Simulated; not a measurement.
```yaml
crystal:
  periodic: [false, false, false]
  atoms:
    - {symbol: F, position_ang: [1.599929, -1.616579, -0.854030]}
    - {symbol: C, position_ang: [0.784446, -0.674653, -0.474005]}
    - {symbol: C, position_ang: [0.569906, 0.577924, -0.872581]}
    - {symbol: C, position_ang: [-0.508980, 0.780064, 0.147946]}
    - {symbol: F, position_ang: [-1.743646, 1.006442, -0.332040]}
    - {symbol: F, position_ang: [-0.269542, 1.711134, 1.086967]}
    - {symbol: C, position_ang: [-0.251891, -0.693184, 0.612371]}
    - {symbol: F, position_ang: [-1.278918, -1.537171, 0.448575]}
    - {symbol: F, position_ang: [0.195783, -0.832542, 1.867018]}
    - {symbol: H, position_ang: [0.986110, 1.227566, -1.627321]}
basis:
  gaussian: {orbitals: x2c-TZVPPall, fitting: {mean_field: def2-universal-jkfit}, final_grid: {core_spheres: 5, valence_spheres: 4, degree: 11}, point_charges: [{charge: 0.50, position_ang: [4.643, 0.317, 0.863]}]}
magnetization: {spin_polarized: true, initial_magnetization: 1}
hamiltonian: {xc: {name: BHLYP}, dispersion: d3bj}
```

```sh
$ dft run in.yaml --threads 4 --pin off --events-out ev --progress --plain --max-ram 11315MiB
```

Output, abridged:

```
Error: a molecule whose nuclei and cores have a total charge of 70 cannot have a net charge of 0 together with 1 unpaired electrons
```

(1) What is wrong with this run?

Answers

(1) The number of unpaired electrons doesn't fit the electron count. The input was rejected before any iteration.
